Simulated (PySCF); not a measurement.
Compound: cis-1,3-dimethylcyclohexane, C8H16.
Atom-mapped SMILES: `[CH3:1][C@@H:2]1[CH2:3][CH2:4][CH2:5][C@H:6]([CH3:7])[CH2:8]1` (hydrogens: H9, H10, H11 on C1; H12 on C2; H13, H14 on C3; H15, H16 on C4; H17, H18 on C5; H19 on C6; H20, H21, H22 on C7; H23, H24 on C8)

Structure used (PBE0-D3(BJ)/def2-SVP), in Å, numbered top down from 1:
```
atom  x, y, z in Å
C1    -2.5951   -1.1468   -0.6125
C2    -1.3618   -0.5001    0.0000
C3    -1.4030    1.0238   -0.1109
C4    -0.1585    1.6742    0.4804
C5     1.1128    1.1176   -0.1487
C6     1.1888   -0.4049   -0.0378
C7     2.4483   -0.9584   -0.6873
C8    -0.0735   -1.0398   -0.6204
H9    -3.5197   -0.7767   -0.1423
H10   -2.6587   -0.9255   -1.6910
H11   -2.5743   -2.2421   -0.4991
H12   -1.3405   -0.7522    1.0781
H13   -2.3118    1.4121    0.3788
H14   -1.4869    1.2974   -1.1797
H15   -0.2012    2.7684    0.3553
H16   -0.1352    1.4887    1.5695
H17    1.1434    1.3950   -1.2193
H18    2.0045    1.5736    0.3134
H19    1.2182   -0.6566    1.0402
H20    3.3563   -0.5199   -0.2445
H21    2.5125   -2.0521   -0.5750
H22    2.4631   -0.7338   -1.7670
H23   -0.0310   -2.1364   -0.5011
H24   -0.0966   -0.8510   -1.7114
```

Theory: PBE0-D3(BJ)/def2-SVP geometry optimisation, gas phase (PySCF 2.14.0).

Masses are those of the commonest isotopes; rigid-rotor values at the optimised geometry. The values belong to one conformer with, in the numbering `[CH3:1][C@@H:2]1[CH2:3][CH2:4][CH2:5][C@H:6]([CH3:7])[CH2:8]1`, C1–C2–C3–C4 -179°, C2–C3–C4–C5 55°, C3–C4–C5–C6 -55°, C4–C5–C6–C7 179°.

What are A, B and C (cm⁻¹)?

Ia = 171.52, Ib = 315.00, Ic = 449.23 u·Å²; 505379 MHz·u·Å²/I gives 2946, 1604 and 1125 MHz, that is A = 0.09828, B = 0.05352, C = 0.03753 cm⁻¹.

Classify the top.

An asymmetric top; Ray's κ = -0.474.

What does the inertial defect say?

Not planar: Δ = Ic − Ia − Ib = -37.29 u·Å². For a rigid frame Δ = −2 Σ m c², so Σ m c² = 18.64 u·Å² lies off the ab plane: 14.17 from hydrogen and 4.48 from heavier atoms. The atom farthest from that plane is 1.43 Å away.

Give the other two planar moments, Paa and Pbb, and the rms extents of the mass along the axes.

Paa = Σ m a² = (Ib + Ic − Ia)/2 = 296.36 and Pbb = Σ m b² = (Ia + Ic − Ib)/2 = 152.88 u·Å². With the mass M = 112.13 u, the rms extents √(P/M) along a, b and c are 1.63, 1.17, 0.41 Å.

Where do the levels up to J = 3 lie, in MHz?

Above 0(0,0):
J = 1: 1(0,1) 2729, 1(1,1) 4071, 1(1,0) 4551
J = 2: 2(0,2) 8081, 2(1,2) 9051, 2(1,1) 10489, 2(2,1) 14515, 2(2,0) 14622
J = 3: 3(0,3) 15871, 3(1,3) 16459, 3(1,2) 19320, 3(2,2) 22703, 3(2,1) 23208, 3(3,1) 30673, 3(3,0) 30689
Those of J = 1 are B + C, A + C and A + B.

Which types of transition are allowed, and where do some lines up to J = 3 fall?

The dipole components are |μa| = 0.00 D, |μb| = 0.05 D, |μc| = 0.11 D; the mirror of this Cs structure is the bc plane, so μa vanishes by symmetry and there are no a-type lines. Intensities carry the squares of the components, which stand as 0.18 : 1.00 (b : c). Some lines, for components of 0.1 D or more:

```
type  branch         J(Ka,Kc)    MHz  lower level (cm⁻¹)
   c       Q  3(1,3) ← 3(0,3)    587               0.529
   c       Q  2(1,2) ← 2(0,2)    970               0.270
   c       Q  1(1,1) ← 1(0,1)   1342               0.091
   c       Q  3(2,2) ← 3(1,2)   3384               0.644
   c       Q  2(2,1) ← 2(1,1)   4026               0.350
   c       R  1(1,0) ← 0(0,0)   4551               0.000
   c       Q  3(3,1) ← 3(2,1)   7465               0.774
   c       R  2(1,1) ← 1(0,1)   7760               0.091
   c       R  2(2,0) ← 1(1,0)  10072               0.152
   c       R  2(2,1) ← 1(1,1)  10444               0.136
   c       R  3(1,2) ← 2(0,2)  11239               0.270
   c       R  3(2,1) ← 2(1,1)  12719               0.350
   c       R  3(2,2) ← 2(1,2)  13652               0.302
   c       R  3(3,0) ← 2(2,0)  16066               0.488
   c       R  3(3,1) ← 2(2,1)  16158               0.484
```

Estimate the classical rotational partition function at 25 K, 50 K and 500 K.

Point group Cs, symmetry number σ = 1; q = (√π/σ)·√((kT/h)³/(ABC)), k/h = 20836.6 MHz/K: 9140 at 25 K, 25800 at 50 K, 817000 at 500 K.

PBE0-D3(BJ)/def2-SVP frequencies: not computed here. Constants of a rigid frame at the computed geometry: no zero-point averaging, no centrifugal distortion. A rigid rotor knows nothing of internal rotation, which can split or shift real lines.

Cost: the PBE0-D3(BJ)/def2-SVP geometry optimisation behind this (24 atoms in its input) took 84 s (wall time) on one thread (processor not recorded).
